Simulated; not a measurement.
One group Y is varied and pulled off as a radical: cubic cage (HSiO1.5)7(YSiO1.5). Gas-phase values, no solvent. Each species was relaxed from one start; no search for lower structures was made at this level. Strings in code marks are SMILES.

The HOMO–LUMO gap from two functionals at the same geometries (PBE-D3(BJ)/def2-SVP), both: PBE-D3(BJ)/def2-SVP and PBE0-D3(BJ)/def2-SVP.

```tsv
species	PBE0-D3(BJ)/def2-SVP (eV)
Y = methyl (cubic cage (HSiO1.5)7(methylSiO1.5))	9.39
Y = ethyl (cubic cage (HSiO1.5)7(ethylSiO1.5))	9.35
Y = isopropyl (cubic cage (HSiO1.5)7(isopropylSiO1.5))	8.99
Y = n-butyl (cubic cage (HSiO1.5)7(n-butylSiO1.5))	9.24
Y = tert-butyl (cubic cage (HSiO1.5)7(tert-butylSiO1.5))	8.73
Y = vinyl (cubic cage (HSiO1.5)7(vinylSiO1.5))	7.61
Y = phenyl	6.65
Y = trifluoromethyl (cubic cage (HSiO1.5)7(trifluoromethylSiO1.5))	9.40
Y = cyclopentyl (cubic cage (HSiO1.5)7(cyclopentylSiO1.5))	9.18
Y = but-3-enyl (cubic cage (HSiO1.5)7(but-3-enylSiO1.5))	7.72
```

Task: What does PBE-D3(BJ)/def2-SVP give for each?

Result: 
- Y = methyl (cubic cage (HSiO1.5)7(methylSiO1.5)): 6.83
- Y = ethyl (cubic cage (HSiO1.5)7(ethylSiO1.5)): 6.79
- Y = isopropyl (cubic cage (HSiO1.5)7(isopropylSiO1.5)): 6.81
- Y = n-butyl (cubic cage (HSiO1.5)7(n-butylSiO1.5)): 6.80
- Y = tert-butyl (cubic cage (HSiO1.5)7(tert-butylSiO1.5)): 6.59
- Y = vinyl (cubic cage (HSiO1.5)7(vinylSiO1.5)): 5.38
- Y = phenyl: 4.77
- Y = trifluoromethyl (cubic cage (HSiO1.5)7(trifluoromethylSiO1.5)): 6.84
- Y = cyclopentyl (cubic cage (HSiO1.5)7(cyclopentylSiO1.5)): 6.81
- Y = but-3-enyl (cubic cage (HSiO1.5)7(but-3-enylSiO1.5)): 5.52
Over these rows, drawn at random from the members with no instability flagged (it was tested for open shells, ions and some series alone), PBE minus PBE0-D3(BJ): mean -2.31 eV, from -2.56 eV to -1.88 eV.
